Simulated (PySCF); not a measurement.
**Two-component Hartree-Fock for Sg⁶⁴⁺ (seaborgium, charge +64)**

Start: [Kr] 4d6; 4d3/2 filled at m_j = -3/2, -1/2, +1/2, +3/2; 4d5/2 filled at m_j = +3/2, +5/2. Calculated with PySCF 2.14 in an uncontracted even-tempered set (15 s from 12 bohr⁻², ratio 2.8; 14 p from 16 bohr⁻², ratio 2.8; 9 d from 16 bohr⁻², ratio 2.8; 3 f from 61 bohr⁻², ratio 3): generalised Hartree-Fock with the X2C-1e Hamiltonian and a Gaussian nucleus; one run each with spin-orbit coupling (SO) switched off, then screened by Boettger's factors.

```tsv
spinor shell	electrons	ε, spin-free (eV)	ε, screened SO (eV)	weight of nominal j (screened SO)	rms radius, screened SO (bohr)
1s1/2	2	-169777.5	-169562.4	1.000	0.0120
2s1/2	2	-36894.0	-36820.4	1.000	0.0492
2p1/2	2	-29738.9	-35805.8	1.000	0.0405
2p3/2	4	-29738.9	-27846.3	1.000	0.0520
3s1/2	2	-12523.1	-12495.8	1.000	0.125
3p1/2	2	-10554.1	-12036.1	1.000	0.118
3p3/2	4	-10554.1	-10065.0	1.000	0.140
3d3/2	4	-9188.1	-9399.0	1.000	0.120
3d5/2	6	-9188.1	-9027.4	1.000	0.125
4s1/2	2	-5735.4	-5725.0	1.000	0.261
4p1/2	2	-5028.2	-5530.8	1.000	0.256
4d3/2	4	-4507.5	-4571.8	0.999	0.275
4d5/2	2	-4507.5	-4449.1	0.999	0.283
```

**Question.** Where does 4p3/2 lie, and what is the 4p spin-orbit splitting (screened SO)?

**Answer.** At -4858.3 eV, 672.48 eV above 4p1/2.

| quantity | spin-free | screened SO |
| --- | --- | --- |
| E (hartree) | -37046.64279 | -37292.60811 |
| M_J | 4 | 4 |
| ⟨J²⟩ | 20.000 | 20.001 |
| ⟨L²⟩ | 6.000 | 14.321 |
| ⟨S²⟩ | 6.000 | 2.992 |

Each row is a mean over spinors that exchange with the open shell spreads, by up to 31.649 eV (4p3/2).

Breit and QED terms are absent; they matter most for the inner s and p1/2 levels.

Densities and radii are taken from the X2C orbitals without a picture-change correction, which distorts them close to the nucleus.

Without spin-orbit coupling the j labels of p, d and f shells carry no meaning; the spin-free column gives the mean over the occupied spinors of each nl shell.

Of two timed runs behind this, the shorter needed 11 s of wall time and the longer 23 s, on one thread of Arm Neoverse N1. The hosts were shared with other jobs, which can slow a run. Work shared with other runs, such as the integrals, isn't counted.
